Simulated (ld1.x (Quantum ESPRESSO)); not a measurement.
**titanium RRKJ: all-electron and pseudo phase curves**

* Element: Ti (Z = 22)
* Generator: ld1.x (Quantum ESPRESSO) 7.5
* Type: norm-conserving RRKJ (Kleinman–Bylander form)
* Functional: PBE
* Relativity: scalar-relativistic
* Frozen core: [Ne]
* Valence charge: 12
* Reference configuration: 3s2 3p6 3d3 4s1 4p0
* Partial waves: 3s (bound): rc 1.65 bohr; 3p (bound): rc 1.80 bohr; 3d (bound): rc 2.50 bohr
* Local potential: the d channel
* Core correction: none
* rho0: 0.02

Occupied shells without a wave of their own: 4s. They enter only through the test configuration that unscreens the potential.

The phase is arctan(r·u′/u) with u = r·R(r), unwrapped; energies in Ry, scanned from -6 to 5 Ry. A pole is an energy at which the radial function vanishes at the test radius. The pseudo phase is shifted by a multiple of π to meet the all-electron one at the reference energy, and phase errors are pseudo minus all-electron; the curves can meet again beyond the range given. Levels narrower than the energy grid can be missing from the lists of poles.

For each channel, where are the poles, and over which energies does the pseudopotential scatter like the atom?

```csv
channel,radius (bohr),reference energy (Ry),"poles, all-electron","poles, pseudo",unbroken range about the reference energy with phases within 0.05 rad,phase error 1 Ry above the reference energy (rad)
s,2.69,-4.36,"-4.34, 2.27","-4.34, 1.63",below -0.8,+0.004
p,2.69,-2.62,"-2.57, 3.16","-2.57, 3.20",below -0.4,+0.011
d,2.69,-0.14,"0.17, 4.53",0.19,below 0.7,+0.069
```

Phases in the d channel:

| E (Ry) | all-electron | pseudo |
| --- | --- | --- |
| -6.00 | 1.421 | 1.421 |
| -5.74 | 1.417 | 1.418 |
| -5.48 | 1.414 | 1.415 |
| -5.22 | 1.410 | 1.411 |
| -4.96 | 1.406 | 1.407 |
| -4.70 | 1.401 | 1.403 |
| -4.44 | 1.397 | 1.398 |
| -4.18 | 1.391 | 1.393 |
| -3.92 | 1.386 | 1.387 |
| -3.66 | 1.379 | 1.381 |
| -3.40 | 1.372 | 1.374 |
| -3.14 | 1.364 | 1.367 |
| -2.88 | 1.355 | 1.358 |
| -2.62 | 1.345 | 1.348 |
| -2.36 | 1.333 | 1.337 |
| -2.10 | 1.318 | 1.323 |
| -1.84 | 1.301 | 1.306 |
| -1.58 | 1.278 | 1.285 |
| -1.32 | 1.248 | 1.256 |
| -1.06 | 1.203 | 1.214 |
| -0.80 | 1.129 | 1.143 |
| -0.54 | 0.962 | 0.981 |
| -0.28 | 0.243 | 0.261 |
| -0.02 | -1.293 | -1.286 |
| 0.24 | -1.627 | -1.605 |
| 0.50 | -1.760 | -1.723 |
| 0.76 | -1.857 | -1.799 |
| 1.02 | -1.959 | -1.867 |
| 1.28 | -2.098 | -1.941 |
| 1.54 | -2.326 | -2.034 |
| 1.80 | -2.753 | -2.166 |
| 2.06 | -3.419 | -2.376 |
| 2.32 | -3.956 | -2.728 |
| 2.58 | -4.240 | -3.251 |
| 2.84 | -4.396 | -3.752 |
| 3.10 | -4.492 | -4.073 |
| 3.36 | -4.557 | -4.262 |
| 3.62 | -4.605 | -4.380 |
| 3.88 | -4.642 | -4.460 |
| 4.14 | -4.673 | -4.517 |
| 4.40 | -4.700 | -4.560 |
| 4.66 | -4.724 | -4.594 |
| 4.92 | -4.747 | -4.622 |

The run behind this needed 2.3 s on one thread (processor not recorded).
